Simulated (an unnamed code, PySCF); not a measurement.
B(F)2(Cl)(NH3) (BClF2H3N), SMILES FB(F)Cl.N (of its parts, which are bonded in the computed structure), neutral, multiplicity 1.

The structure is a stationary point at PBE-D3(BJ)/def2-SVP.

Vertical ionisation energy (IE) and electron affinity (EA) in eV. Rows of orbital energies are one-electron estimates. Where ΔSCF, EOM or ADC give a negative EA the extra electron is unbound and the value depends on the basis.

```tsv
level	IE	EA
−ε(HOMO), −ε(LUMO), HF/def2-TZVP (PySCF)	11.89	-2.30
ΔSCF, PBE0/def2-SVPD (unnamed code), final states of multiplicity 2 and 2	11.23	-0.71
```

### Question
What vertical singlet–triplet gap does ΔSCF give with PBE0/def2-SVPD (unnamed code)? (An estimate is asked for; the answer gives what the named calculation found.)

### Answer
7.69 eV (triplet above singlet where positive).
